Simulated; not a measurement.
Values are calculated unless marked as measured or tabulated.
Es40+, 59 electrons, occupied as [Kr] 4d10 4f13.

Level of theory: non-relativistic Kohn-Sham, LDA (Slater exchange, Perdew-Wang correlation), spin-unpolarised, spherical densities, point nucleus; relativity is left out, which matters for an element this heavy (a radial shooting solver on a logarithmic mesh with Libxc functionals).

Energy parts (hartree):
total: -29709.5850
kinetic: 29703.8820
electron-nucleus: -67283.7360
Hartree: 8293.4624
exchange-correlation: -423.1934

Orbitals (lengths in bohr, moments of r in powers of bohr; <r^-3> diverges for s and p1/2):
[
 {"orbital": "1s", "occ.": "2", "eigenvalue (hartree)": "-4349.099", "<r^-3>": "-", "<r>": "0.01527"},
 {"orbital": "2s", "occ.": "2", "eigenvalue (hartree)": "-808.0189", "<r^-3>": "-", "<r>": "0.06371"},
 {"orbital": "2p", "occ.": "6", "eigenvalue (hartree)": "-785.6074", "<r^-3>": "35400", "<r>": "0.05366"},
 {"orbital": "3s", "occ.": "2", "eigenvalue (hartree)": "-245.3774", "<r^-3>": "-", "<r>": "0.1573"},
 {"orbital": "3p", "occ.": "6", "eigenvalue (hartree)": "-234.2392", "<r^-3>": "8195", "<r>": "0.1488"},
 {"orbital": "3d", "occ.": "10", "eigenvalue (hartree)": "-213.4205", "<r^-3>": "1505", "<r>": "0.1285"},
 {"orbital": "4s", "occ.": "2", "eigenvalue (hartree)": "-98.58057", "<r^-3>": "-", "<r>": "0.3255"},
 {"orbital": "4p", "occ.": "6", "eigenvalue (hartree)": "-93.27707", "<r^-3>": "2306", "<r>": "0.3226"},
 {"orbital": "4d", "occ.": "10", "eigenvalue (hartree)": "-83.38401", "<r^-3>": "397.9", "<r>": "0.3137"},
 {"orbital": "4f", "occ.": "13", "eigenvalue (hartree)": "-69.71895", "<r^-3>": "109.5", "<r>": "0.2908"},
 {"orbital": "5s", "occ.": "0", "eigenvalue (hartree)": "-52.65819", "<r^-3>": "-", "<r>": "0.5838"},
 {"orbital": "5p", "occ.": "0", "eigenvalue (hartree)": "-50.19746", "<r^-3>": "855.4", "<r>": "0.5898"}
]

The highest occupied level is 4f at -1897.1 eV. Virial ratio -V/T = 2.00019. The electron density at the nucleus is 7.002e+05 e/bohr^3. The density falls to 0.001 e/bohr^3 at r = 0.97 bohr. Summed over all electrons, <r^2> = 3.760 bohr^2, which gives a Langevin (diamagnetic) susceptibility term of -2.98 x 10^-6 cm^3/mol. For comparison, the ionisation energy in NIST's Atomic Spectra Database is 1780 eV (theoretical). In exact Kohn-Sham theory the highest level is minus the ionisation energy, but local and semilocal functionals leave it too shallow, through self-interaction and a potential that decays too fast; potentials with the right tail come closer.

Beside tabulated values, note that spin-unpolarised runs miss the spin-polarisation part of the exchange energy of open shells.

The run behind this took 0.08 s of wall time on one thread (processor not recorded).
